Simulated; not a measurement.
**Nudged elastic band run: H₁₀N₂O₂SiZr**

Input:

```yaml
crystal:
  periodic: [false, false, false]
  atoms:
    - { symbol: Zr, position_ang: [-0.358552, 0.489883, -0.119778] }
    - { symbol: O, position_ang: [-0.830283, 0.875849, 1.720956] }
    - { symbol: H, position_ang: [-0.957787, 1.169576, 2.603464] }
    - { symbol: "N", position_ang: [1.64561, 0.727812, -0.535099] }
    - { symbol: H, position_ang: [2.409242, 0.24342, -0.096283] }
    - { symbol: H, position_ang: [2.029788, 1.385859, -1.190989] }
    - { symbol: O, position_ang: [-1.269095, 1.654235, -1.374843] }
    - { symbol: H, position_ang: [-1.850518, 2.112131, -1.952119] }
    - { symbol: "N", position_ang: [-0.817638, -1.51102, -0.381709] }
    - { symbol: H, position_ang: [-1.467163, -2.038757, 0.176147] }
    - { symbol: H, position_ang: [-0.52905, -2.089458, -1.151844] }
    - { symbol: Si, position_ang: [1.437656, -3.81734, 1.409942] }
    - { symbol: H, position_ang: [0.115038, -4.411203, 1.111215] }
    - { symbol: H, position_ang: [2.114524, -3.419525, 0.154838] }
    - { symbol: H, position_ang: [2.269751, -4.832958, 2.100361] }
    - { symbol: H, position_ang: [1.282081, -2.644403, 2.298842] }
basis:
  gaussian: { orbitals: def2-SVP }
hamiltonian:
  xc: hf
neb:
  order_check: false
  images: 9
  f_tol: 0.05
  max_iterations: 60
  final_atoms:
    - { symbol: Zr, position_ang: [0.05896589, -0.6355331, -0.16582807] }
    - { symbol: O, position_ang: [0.60503744, 0.23504317, 2.08386577] }
    - { symbol: H, position_ang: [-0.18981313, 0.54468764, 2.49864214] }
    - { symbol: "N", position_ang: [1.78773855, 0.38391088, -0.61605743] }
    - { symbol: H, position_ang: [2.20819889, 0.45623525, -1.52642463] }
    - { symbol: H, position_ang: [2.29519183, 0.97825256, 0.0159695] }
    - { symbol: O, position_ang: [-1.61684322, 0.21492589, 0.38793423] }
    - { symbol: H, position_ang: [-2.40889795, 0.71979066, 0.38670513] }
    - { symbol: "N", position_ang: [-0.42113775, -1.45849749, -1.97496955] }
    - { symbol: H, position_ang: [-1.34455675, -1.54275974, -2.36404517] }
    - { symbol: H, position_ang: [0.21949105, -1.92199322, -2.59756768] }
    - { symbol: Si, position_ang: [0.64811705, -3.06209203, 1.2380955] }
    - { symbol: H, position_ang: [-0.55487591, -3.88260856, 1.58832316] }
    - { symbol: H, position_ang: [1.57725634, -4.00436089, 0.54157635] }
    - { symbol: H, position_ang: [1.3062462, -2.80610621, 2.57223359] }
    - { symbol: H, position_ang: [1.05348545, -0.32479379, 2.70464815] }
  initial_path:
    images:
      - { positions_ang: [[-0.358552, 0.489883, -0.119778], [-0.830283, 0.875849, 1.720956], [-0.957787, 1.169576, 2.603464], [1.64561, 0.727812, -0.535099], [2.409242, 0.24342, -0.096283], [2.029788, 1.385859, -1.190989], [-1.269095, 1.654235, -1.374843], [-1.850518, 2.112131, -1.952119], [-0.817638, -1.51102, -0.381709], [-1.467163, -2.038757, 0.176147], [-0.52905, -2.089458, -1.151844], [1.437656, -3.81734, 1.409942], [0.115038, -4.411203, 1.111215], [2.114524, -3.419525, 0.154838], [2.269751, -4.832958, 2.100361], [1.282081, -2.644403, 2.298842]] }
      - { positions_ang: [[-0.28957258, 0.38967415, -0.10010776], [-0.67673544, 0.70547576, 1.85632961], [-0.96082065, 0.88153982, 2.6269531], [1.73336462, 0.58620634, -0.57120026], [2.44823423, 0.01661481, -0.25155264], [2.13800977, 1.29769038, -1.13110469], [-1.21679312, 1.65297515, -1.25089997], [-1.87160859, 1.96869329, -1.76031266], [-0.85486639, -1.57791442, -0.45555059], [-1.48175087, -2.12349938, 0.12568095], [-0.61177735, -2.09333891, -1.27665025], [1.37015991, -3.55703792, 1.3190239], [0.1343031, -4.25240416, 1.00832775], [2.17399076, -3.28239516, 0.19435655], [2.06319981, -4.35733625, 2.16182472], [1.12626679, -2.36084251, 2.27798324]] }
      - { positions_ang: [[-0.22059317, 0.2894653, -0.08043752], [-0.52318788, 0.53510252, 1.99170322], [-0.9638543, 0.59350364, 2.65044221], [1.82111923, 0.44460068, -0.60730151], [2.48722646, -0.21019038, -0.40682228], [2.24623154, 1.20952177, -1.07122038], [-1.16449123, 1.65171531, -1.12695695], [-1.89269917, 1.82525559, -1.56850633], [-0.89209477, -1.64480885, -0.52939218], [-1.49633874, -2.20824175, 0.07521491], [-0.6945047, -2.09721983, -1.4014565], [1.30266382, -3.29673585, 1.22810579], [0.15356821, -4.09360531, 0.9054405], [2.23345751, -3.14526531, 0.2338751], [1.85664862, -3.8817145, 2.22328844], [0.97045259, -2.07728202, 2.25712447]] }
      - { positions_ang: [[-0.15161375, 0.18925645, -0.06076728], [-0.36964032, 0.36472928, 2.12707683], [-0.96688795, 0.30546746, 2.67393131], [1.90887385, 0.30299502, -0.64340277], [2.52621869, -0.43699558, -0.56209192], [2.3544533, 1.12135315, -1.01133607], [-1.11218935, 1.65045546, -1.00301392], [-1.91378976, 1.68181788, -1.37669999], [-0.92932316, -1.71170327, -0.60323377], [-1.51092661, -2.29298413, 0.02474886], [-0.77723205, -2.10110074, -1.52626275], [1.23516772, -3.03643377, 1.13718769], [0.17283331, -3.93480647, 0.80255326], [2.29292427, -3.00813547, 0.27339365], [1.65009742, -3.40609275, 2.28475216], [0.81463838, -1.79372153, 2.23626571]] }
      - { positions_ang: [[-0.08263434, 0.0890476, -0.04109704], [-0.21609276, 0.19435604, 2.26245044], [-0.96992161, 0.01743128, 2.69742042], [1.99662846, 0.16138936, -0.67950402], [2.56521092, -0.66380077, -0.71736156], [2.46267507, 1.03318453, -0.95145176], [-1.05988746, 1.64919561, -0.87907089], [-1.93488035, 1.53838017, -1.18489365], [-0.96655155, -1.7785977, -0.67707536], [-1.52551448, -2.3777265, -0.02571719], [-0.8599594, -2.10498166, -1.651069], [1.16767163, -2.77613169, 1.04626958], [0.19209842, -3.77600762, 0.69966601], [2.35239103, -2.87100563, 0.3129122], [1.44354623, -2.930471, 2.34621588], [0.65882417, -1.51016103, 2.21540695]] }
      - { positions_ang: [[-0.01365492, -0.01116124, -0.0214268], [-0.0625452, 0.0239828, 2.39782405], [-0.97295526, -0.2706049, 2.72090952], [2.08438308, 0.0197837, -0.71560528], [2.60420315, -0.89060596, -0.8726312], [2.57089684, 0.94501592, -0.89156744], [-1.00758558, 1.64793577, -0.75512786], [-1.95597093, 1.39494246, -0.99308732], [-1.00377993, -1.84549212, -0.75091695], [-1.54010235, -2.46246888, -0.07618324], [-0.94268675, -2.10886257, -1.77587525], [1.10017554, -2.51582962, 0.95535148], [0.21136352, -3.61720878, 0.59677876], [2.41185778, -2.73387579, 0.35243075], [1.23699504, -2.45484925, 2.4076796], [0.50300997, -1.22660054, 2.19454819]] }
      - { positions_ang: [[0.00086924, -0.13603562, -0.05030705], [0.07097133, 0.06619488, 2.33503239], [-0.81632683, -0.10754639, 2.67645604], [2.02505417, 0.09260913, -0.69569571], [2.5250023, -0.62123772, -1.00338988], [2.51575584, 0.95166324, -0.71006006], [-1.12943711, 1.36133379, -0.52651545], [-2.04655633, 1.2599121, -0.71712883], [-0.88725149, -1.76809319, -0.99572747], [-1.50099323, -2.27852705, -0.53375562], [-0.71025119, -2.0714887, -1.94021374], [1.00976384, -2.6250821, 1.01190028], [0.05811563, -3.67028873, 0.79508764], [2.2449375, -2.98797281, 0.39025987], [1.25084527, -2.52510064, 2.4405904], [0.61310506, -1.04623919, 2.29656818]] }
      - { positions_ang: [[0.0153934, -0.26090999, -0.0791873], [0.20448786, 0.10840695, 2.27224073], [-0.65969841, 0.05551211, 2.63200257], [1.96572527, 0.16543457, -0.67578614], [2.44580145, -0.35186948, -1.13414857], [2.46061484, 0.95831057, -0.52855267], [-1.25128864, 1.07473181, -0.29790303], [-2.13714174, 1.12488174, -0.44117034], [-0.77072306, -1.69069427, -1.24053799], [-1.46188411, -2.09458522, -0.99132801], [-0.47781563, -2.03411483, -2.10455222], [0.91935215, -2.73433458, 1.06844909], [-0.09513225, -3.72336869, 0.99339652], [2.07801721, -3.24206983, 0.42808899], [1.2646955, -2.59535203, 2.4735012], [0.72320016, -0.86587784, 2.39858817]] }
      - { positions_ang: [[0.02991756, -0.38578436, -0.10806756], [0.33800439, 0.15061902, 2.20944908], [-0.50306998, 0.21857062, 2.58754909], [1.90639636, 0.23826001, -0.65587657], [2.3666006, -0.08250123, -1.26490726], [2.40547384, 0.9649579, -0.34704528], [-1.37314017, 0.78812984, -0.06929061], [-2.22772714, 0.98985138, -0.16521185], [-0.65419462, -1.61329534, -1.48534851], [-1.42277499, -1.91064339, -1.4489004], [-0.24538007, -1.99674096, -2.26889071], [0.82894045, -2.84358707, 1.12499789], [-0.24838014, -3.77644865, 1.1917054], [1.91109692, -3.49616685, 0.46591811], [1.27854574, -2.66560342, 2.50641199], [0.83329526, -0.68551649, 2.50060816]] }
      - { positions_ang: [[0.04444173, -0.51065873, -0.13694781], [0.47152091, 0.19283109, 2.14665742], [-0.34644155, 0.38162913, 2.54309562], [1.84706746, 0.31108544, -0.635967], [2.28739974, 0.18686701, -1.39566594], [2.35033283, 0.97160523, -0.16553789], [-1.49499169, 0.50152786, 0.15932181], [-2.31831254, 0.85482102, 0.11074664], [-0.53766618, -1.53589642, -1.73015903], [-1.38366587, -1.72670157, -1.90647278], [-0.01294451, -1.95936709, -2.43322919], [0.73852875, -2.95283955, 1.1815467], [-0.40162802, -3.82952861, 1.39001428], [1.74417663, -3.75026387, 0.50374723], [1.29239597, -2.73585481, 2.53932279], [0.94339035, -0.50515514, 2.60262816]] }
      - { positions_ang: [[0.05896589, -0.6355331, -0.16582807], [0.60503744, 0.23504317, 2.08386577], [-0.18981313, 0.54468764, 2.49864214], [1.78773855, 0.38391088, -0.61605743], [2.20819889, 0.45623525, -1.52642463], [2.29519183, 0.97825256, 0.0159695], [-1.61684322, 0.21492589, 0.38793423], [-2.40889795, 0.71979066, 0.38670513], [-0.42113775, -1.45849749, -1.97496955], [-1.34455675, -1.54275974, -2.36404517], [0.21949105, -1.92199322, -2.59756768], [0.64811705, -3.06209203, 1.2380955], [-0.55487591, -3.88260856, 1.58832316], [1.57725634, -4.00436089, 0.54157635], [1.3062462, -2.80610621, 2.57223359], [1.05348545, -0.32479379, 2.70464815]] }
```

Command:

```bash
$ dft run input.yaml --threads 4 --pin off --max-ram 5120MiB --backend cpu --events-out ev --progress --plain --runs-dir out
```

Output, in part (warnings, iteration lines, the closing report on the highest movable image, with atoms numbered from 0):

```
NEB end point (image 0): max|allowed force component| = 1.846e-2 eV/Å (the criterion of neb.relax_end_points is 1.000e-2)
NEB end point (image 10): max|allowed force component| = 2.406e-2 eV/Å (the criterion of neb.relax_end_points is 1.000e-2)
NEB iter   1: max|band force component| = 1.582e1 eV/Å  barrier→ = 6.7896 eV  barrier← = 5.4706 eV  Δτ_max = 0.2000 Å  (453 SCF iters)
NEB iter   2: max|band force component| = 3.577e0 eV/Å  barrier→ = 4.1241 eV  barrier← = 2.8051 eV  Δτ_max = 0.2000 Å  (359 SCF iters)
NEB iter   3: max|band force component| = 2.354e0 eV/Å  barrier→ = 3.2541 eV  barrier← = 1.9351 eV  Δτ_max = 0.2000 Å  (335 SCF iters)
NEB iter   4: max|band force component| = 1.885e0 eV/Å  barrier→ = 2.8950 eV  barrier← = 1.5761 eV  Δτ_max = 0.2000 Å  (335 SCF iters)
NEB iter   5: max|band force component| = 9.684e-1 eV/Å  barrier→ = 2.3973 eV  barrier← = 1.0783 eV  Δτ_max = 0.2000 Å  (333 SCF iters)
NEB iter   6: max|band force component| = 9.084e-1 eV/Å  barrier→ = 2.1953 eV  barrier← = 0.8764 eV  Δτ_max = 0.1006 Å  (339 SCF iters)
NEB iter   7: max|band force component| = 7.790e-1 eV/Å  barrier→ = 2.1349 eV  barrier← = 0.8159 eV  Δτ_max = 0.1012 Å  (341 SCF iters)
NEB iter   8: max|band force component| = 1.036e0 eV/Å  barrier→ = 2.0968 eV  barrier← = 0.7779 eV  Δτ_max = 0.0505 Å  (336 SCF iters)
NEB iter   9: max|band force component| = 6.374e-1 eV/Å  barrier→ = 2.0410 eV  barrier← = 0.7220 eV  Δτ_max = 0.0503 Å  (342 SCF iters)
NEB iter  10: max|band force component| = 9.580e-1 eV/Å  barrier→ = 2.0171 eV  barrier← = 0.6982 eV  Δτ_max = 0.0252 Å  (343 SCF iters)
NEB iter  11: max|band force component| = 2.514e-1 eV/Å  barrier→ = 1.9868 eV  barrier← = 0.6678 eV  CI = image 5  Δτ_max = 0.0503 Å  (353 SCF iters)
NEB iter  12: max|band force component| = 2.931e-1 eV/Å  barrier→ = 1.9745 eV  barrier← = 0.6556 eV  CI = image 5  Δτ_max = 0.0502 Å  (345 SCF iters)
NEB iter  13: max|band force component| = 4.444e-1 eV/Å  barrier→ = 1.9708 eV  barrier← = 0.6518 eV  CI = image 5  Δτ_max = 0.0506 Å  (346 SCF iters)
NEB iter  14: max|band force component| = 6.306e-1 eV/Å  barrier→ = 1.9655 eV  barrier← = 0.6465 eV  CI = image 5  Δτ_max = 0.0996 Å  (344 SCF iters)
NEB iter  15: max|band force component| = 8.341e-1 eV/Å  barrier→ = 1.9739 eV  barrier← = 0.6549 eV  CI = image 5  Δτ_max = 0.1988 Å  (344 SCF iters)
NEB iter  16: max|band force component| = 1.973e0 eV/Å  barrier→ = 2.1387 eV  barrier← = 0.8197 eV  CI = image 5  Δτ_max = 0.2000 Å  (334 SCF iters)
NEB iter  17: max|band force component| = 1.761e0 eV/Å  barrier→ = 2.3542 eV  barrier← = 1.0352 eV  CI = image 5  Δτ_max = 0.2000 Å  (345 SCF iters)
NEB iter  18: max|band force component| = 1.277e0 eV/Å  barrier→ = 2.4544 eV  barrier← = 1.1354 eV  CI = image 5  Δτ_max = 0.2000 Å  (348 SCF iters)
NEB iter  19: max|band force component| = 5.744e-1 eV/Å  barrier→ = 2.5404 eV  barrier← = 1.2214 eV  CI = image 5  Δτ_max = 0.1754 Å  (341 SCF iters)
NEB iter  20: max|band force component| = 7.316e-1 eV/Å  barrier→ = 2.4786 eV  barrier← = 1.1596 eV  CI = image 5  Δτ_max = 0.0887 Å  (339 SCF iters)
NEB iter  21: max|band force component| = 2.772e-1 eV/Å  barrier→ = 2.4669 eV  barrier← = 1.1479 eV  CI = image 5  Δτ_max = 0.1746 Å  (348 SCF iters)
NEB iter  22: max|band force component| = 4.128e-1 eV/Å  barrier→ = 2.4596 eV  barrier← = 1.1407 eV  CI = image 5  Δτ_max = 0.0878 Å  (330 SCF iters)
NEB iter  23: max|band force component| = 1.699e-1 eV/Å  barrier→ = 2.4578 eV  barrier← = 1.1389 eV  CI = image 5  Δτ_max = 0.1359 Å  (341 SCF iters)
NEB iter  24: max|band force component| = 3.374e-1 eV/Å  barrier→ = 2.4523 eV  barrier← = 1.1334 eV  CI = image 5  Δτ_max = 0.0691 Å  (349 SCF iters)
NEB iter  25: max|band force component| = 1.311e-1 eV/Å  barrier→ = 2.4510 eV  barrier← = 1.1321 eV  CI = image 5  Δτ_max = 0.1372 Å  (336 SCF iters)
NEB iter  26: max|band force component| = 6.340e-1 eV/Å  barrier→ = 2.4505 eV  barrier← = 1.1315 eV  CI = image 5  Δτ_max = 0.0690 Å  (338 SCF iters)
NEB iter  27: max|band force component| = 1.401e-1 eV/Å  barrier→ = 2.4498 eV  barrier← = 1.1308 eV  CI = image 5  Δτ_max = 0.1381 Å  (341 SCF iters)
NEB iter  28: max|band force component| = 2.135e-1 eV/Å  barrier→ = 2.4493 eV  barrier← = 1.1303 eV  CI = image 5  Δτ_max = 0.0687 Å  (327 SCF iters)
NEB iter  29: max|band force component| = 1.488e-1 eV/Å  barrier→ = 2.4489 eV  barrier← = 1.1300 eV  CI = image 5  Δτ_max = 0.0688 Å  (324 SCF iters)
NEB iter  30: max|band force component| = 8.773e-2 eV/Å  barrier→ = 2.4488 eV  barrier← = 1.1298 eV  CI = image 5  Δτ_max = 0.0686 Å  (313 SCF iters)
NEB iter  31: max|band force component| = 6.342e-2 eV/Å  barrier→ = 2.4488 eV  barrier← = 1.1298 eV  CI = image 5  Δτ_max = 0.0687 Å  (314 SCF iters)
NEB iter  32: max|band force component| = 5.894e-2 eV/Å  barrier→ = 2.4487 eV  barrier← = 1.1297 eV  CI = image 5  Δτ_max = 0.0685 Å  (318 SCF iters)
NEB iter  33: max|band force component| = 5.707e-2 eV/Å  barrier→ = 2.4486 eV  barrier← = 1.1297 eV  CI = image 5  Δτ_max = 0.0687 Å  (293 SCF iters)
NEB iter  34: max|band force component| = 1.819e-1 eV/Å  barrier→ = 2.4486 eV  barrier← = 1.1297 eV  CI = image 5  Δτ_max = 0.0284 Å  (290 SCF iters)
NEB iter  35: max|band force component| = 4.959e-2 eV/Å  barrier→ = 2.4486 eV  barrier← = 1.1296 eV  CI = image 5  Δτ_max = 0.0000 Å  (610 SCF iters)
Total energy: -16319.09244508 eV, -599.7155858787 hartree
Atom 0 at    -0.108706    -0.147281    -0.167543 Å, force     0.000360    -0.001454    -0.000322 eV/Å
Atom 1 at    -0.278250    -0.136325     1.962994 Å, force     0.001651     0.001768     0.000331 eV/Å
Atom 2 at    -0.912917    -0.047537     2.660741 Å, force     0.000718    -0.001806     0.000574 eV/Å
Atom 3 at     1.811298     0.042552    -0.825968 Å, force     0.000485    -0.001032    -0.000095 eV/Å
Atom 4 at     2.537442    -0.647347    -0.733018 Å, force    -0.000393     0.001375    -0.000668 eV/Å
Atom 5 at     2.178723     0.827033    -1.337246 Å, force     0.000414    -0.000394    -0.000107 eV/Å
Atom 6 at    -1.010740     1.452489    -0.711410 Å, force     0.000288     0.000737    -0.001335 eV/Å
Atom 7 at    -1.427468     2.242062    -1.006016 Å, force    -0.000391    -0.000287     0.000608 eV/Å
Atom 8 at    -1.195207    -1.660114    -0.997517 Å, force    -0.001545     0.000670     0.000026 eV/Å
Atom 9 at    -0.935371    -2.631861    -1.016664 Å, force    -0.000579    -0.000301    -0.000123 eV/Å
Atom 10 at    -2.049384    -1.548176    -1.516750 Å, force     0.000875    -0.000795     0.000407 eV/Å
Atom 11 at     1.338083    -2.783522     1.612447 Å, force     0.002735    -0.000689    -0.001387 eV/Å
Atom 12 at     0.667653    -3.931821     0.914547 Å, force     0.000077     0.001253    -0.000995 eV/Å
Atom 13 at     2.691492    -2.709909     0.966361 Å, force    -0.000386     0.000597     0.001551 eV/Å
Atom 14 at     1.616089    -3.301458     2.990470 Å, force    -0.001975     0.000289    -0.000121 eV/Å
Atom 15 at     0.300866    -1.124684     1.977672 Å, force    -0.002334     0.000070     0.001656 eV/Å
Dipole moment:    -0.737175     0.968997    -0.283760 e Å
```

The run converged. Neighbouring images differ by up to 2.2 eV, so the band resolves the path poorly. A vibrational analysis at the climbing image gives 2 clearly imaginary modes (1344i, 65i cm⁻¹): a point of higher order. A lower path may pass nearby, or the ends, which weren't checked, may share the extra mode. The orbitals stay closed-shell, which can raise the energy where a bond breaks towards radicals; this wasn't checked here.

Final band (atoms are numbered from 1 in the order of the input):

| image | path coordinate (Å) | energy (kcal/mol) | Si12–H16 (Å) | Zr1–Si12 (Å) | O2–H16 (Å) |
| --- | --- | --- | --- | --- | --- |
| 0 | 0.00 | 0.0 | 1.48 | 4.91 | 4.15 |
| 1 | 1.27 | 0.2 | 1.48 | 4.73 | 3.52 |
| 2 | 2.54 | 0.7 | 1.48 | 4.78 | 3.19 |
| 3 | 3.81 | 2.7 | 1.48 | 4.53 | 2.78 |
| 4 | 5.08 | 6.3 | 1.48 | 4.09 | 2.40 |
| 5 | 6.35 | 56.5 | 1.99 | 3.49 | 1.15 |
| 6 | 8.17 | 36.7 | 2.84 | 2.96 | 0.95 |
| 7 | 9.98 | 35.6 | 3.01 | 2.92 | 0.95 |
| 8 | 11.80 | 32.2 | 3.03 | 2.89 | 0.95 |
| 9 | 13.61 | 32.2 | 3.20 | 2.87 | 0.95 |
| 10 | 15.43 | 30.4 | 3.13 | 2.86 | 0.95 |

Run time: 9 min on 4 threads of Arm Neoverse V2, on a shared host, peak memory 0.46 GiB.
